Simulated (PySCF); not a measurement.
Al2(mu-OH)2(F)4 (Al₂F₄H₂O₂), SMILES [OH][Al]([F])[F].[OH][Al]([F])[F] (of the two monomers; the molecule is their bridged dimer), neutral, multiplicity 1.

Geometry optimised at B3LYP-D3(BJ)/def2-SVP. A frequency run showed that this geometry is not a minimum. The isomer is the one that the SMILES or the coordinates give; other isomers of the formula were not compared. One conformer was computed; it need not be the lowest.

Computed with PySCF with B3LYP-D3(BJ)/def2-SVP.

Frequencies are harmonic and unscaled.

```json
[
 {"mode": "1", "ν (cm⁻¹)": "81i", "IR (km/mol)": "0.0", "moving atoms (share of kinetic energy)": "H 80 %, F 13 %"},
 {"mode": "2", "ν (cm⁻¹)": "57", "IR (km/mol)": "1.4", "moving atoms (share of kinetic energy)": "F 79 %, O 20 %"},
 {"mode": "3", "ν (cm⁻¹)": "95", "IR (km/mol)": "0.0", "moving atoms (share of kinetic energy)": "F 100 %"},
 {"mode": "4", "ν (cm⁻¹)": "183", "IR (km/mol)": "0.0", "moving atoms (share of kinetic energy)": "F 95 %"},
 {"mode": "5", "ν (cm⁻¹)": "188", "IR (km/mol)": "0.0", "moving atoms (share of kinetic energy)": "F 68 %, Al 32 %"},
 {"mode": "6", "ν (cm⁻¹)": "216", "IR (km/mol)": "76.7", "moving atoms (share of kinetic energy)": "F 53 %, O 27 %, Al 19 %"},
 {"mode": "7", "ν (cm⁻¹)": "245", "IR (km/mol)": "79.8", "moving atoms (share of kinetic energy)": "F 73 %, Al 16 %, O 11 %"},
 {"mode": "8", "ν (cm⁻¹)": "264", "IR (km/mol)": "0.0", "moving atoms (share of kinetic energy)": "Al 54 %, F 29 %, O 11 %"},
 {"mode": "9", "ν (cm⁻¹)": "270", "IR (km/mol)": "168.6", "moving atoms (share of kinetic energy)": "H 90 %"},
 {"mode": "10", "ν (cm⁻¹)": "274", "IR (km/mol)": "0.0", "moving atoms (share of kinetic energy)": "O 71 %, H 15 %, F 13 %"},
 {"mode": "11", "ν (cm⁻¹)": "354", "IR (km/mol)": "174.1", "moving atoms (share of kinetic energy)": "O 58 %, F 25 %, Al 9 %, H 9 %"},
 {"mode": "12", "ν (cm⁻¹)": "398", "IR (km/mol)": "0.0", "moving atoms (share of kinetic energy)": "Al 47 %, F 43 %, O 9 %"},
 {"mode": "13", "ν (cm⁻¹)": "538", "IR (km/mol)": "0.0", "moving atoms (share of kinetic energy)": "O 65 %, Al 25 %, H 9 %"},
 {"mode": "14", "ν (cm⁻¹)": "592", "IR (km/mol)": "29.7", "moving atoms (share of kinetic energy)": "O 49 %, F 25 %, H 17 %, Al 9 %"},
 {"mode": "15", "ν (cm⁻¹)": "654", "IR (km/mol)": "0.0", "moving atoms (share of kinetic energy)": "O 79 %, F 16 %"},
 {"mode": "16", "ν (cm⁻¹)": "669", "IR (km/mol)": "254.6", "moving atoms (share of kinetic energy)": "Al 48 %, O 48 %"},
 {"mode": "17", "ν (cm⁻¹)": "796", "IR (km/mol)": "75.8", "moving atoms (share of kinetic energy)": "F 51 %, Al 30 %, H 19 %"},
 {"mode": "18", "ν (cm⁻¹)": "854", "IR (km/mol)": "0.0", "moving atoms (share of kinetic energy)": "Al 48 %, F 46 %"},
 {"mode": "19", "ν (cm⁻¹)": "862", "IR (km/mol)": "0.0", "moving atoms (share of kinetic energy)": "H 83 %, O 16 %"},
 {"mode": "20", "ν (cm⁻¹)": "911", "IR (km/mol)": "680.8", "moving atoms (share of kinetic energy)": "H 62 %, O 21 %, Al 12 %"},
 {"mode": "21", "ν (cm⁻¹)": "945", "IR (km/mol)": "0.0", "moving atoms (share of kinetic energy)": "Al 52 %, F 48 %"},
 {"mode": "22", "ν (cm⁻¹)": "957", "IR (km/mol)": "295.0", "moving atoms (share of kinetic energy)": "Al 54 %, F 46 %"},
 {"mode": "23", "ν (cm⁻¹)": "3915", "IR (km/mol)": "414.1", "moving atoms (share of kinetic energy)": "H 94 %"},
 {"mode": "24", "ν (cm⁻¹)": "3915", "IR (km/mol)": "0.0", "moving atoms (share of kinetic energy)": "H 94 %"}
]
```
